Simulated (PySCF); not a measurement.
Field gradients from PBE0/pcSseg-1 densities (PySCF, non-relativistic) at PBE0-D3(BJ)/def2-SVP geometries, isolated species, one conformer each; χzz is the principal value of largest magnitude, with Q(14N) = 0.02044 b, Q(11B) = 0.04059 b. With so small a basis the couplings can be 20 % off.

Question: Rank these 14N sites by the size of the quadrupole coupling, smallest first.
A. The pyridinium-type nitrogen of `c1cc[nH+]cc1`
B. The nitrogen bonded to C and Si of `[H][Si]([H])([H])N=C=O`
C. The silicon-bound nitrogen of `C#C[SiH](N)N`
D. N6 (nitrogen bridging silicon atoms) in `[CH3:1][CH2:2][C:3]#[N+:4][BH2-:5][N:6]([SiH3:7])[SiH3:8]`

Answer: A (1.125 MHz), B (2.411 MHz), D (2.827 MHz), C (4.434 MHz).

Question: Rank these 11B sites by the size of the quadrupole coupling, smallest first.
A. The three-coordinate boron of `FB(F)[SiH2][SeH]`
B. The four-coordinate boron of `CCC#[N+][BH2-]N([SiH3])[SiH3]`
C. B3 (three-coordinate boron) in `[BH2:1][CH2:2][BH:3][C:4]#[CH:5]`

Answer: B (2.504 MHz), A (3.500 MHz), C (5.077 MHz).

All sites together:

```tsv
nucleus	site	Vzz (au)	η	χzz (MHz)
14N	N6 (nitrogen bridging silicon atoms) in [CH3:1][CH2:2][C:3]#[N+:4][BH2-:5][N:6]([SiH3:7])[SiH3:8]	-0.589	0.10	-2.827
14N	the pyridinium-type nitrogen of c1cc[nH+]cc1	-0.234	0.30	-1.125
14N	the silicon-bound nitrogen of C#C[SiH](N)N	-0.923	0.33	-4.434
14N	the nitrogen bonded to C and Si of [H][Si]([H])([H])N=C=O	0.502	0.00	2.411
11B	B3 (three-coordinate boron) in [BH2:1][CH2:2][BH:3][C:4]#[CH:5]	0.532	0.13	5.077
11B	the three-coordinate boron of FB(F)[SiH2][SeH]	0.367	0.49	3.500
11B	the four-coordinate boron of CCC#[N+][BH2-]N([SiH3])[SiH3]	0.263	0.37	2.504
```

Timing: 6 timed runs behind this (PBE0/pcSseg-1 NMR shielding; inputs of 7 to 21 atoms) took 4.2 to 40 s of wall time each (median 11 s), on one thread (processor not recorded).
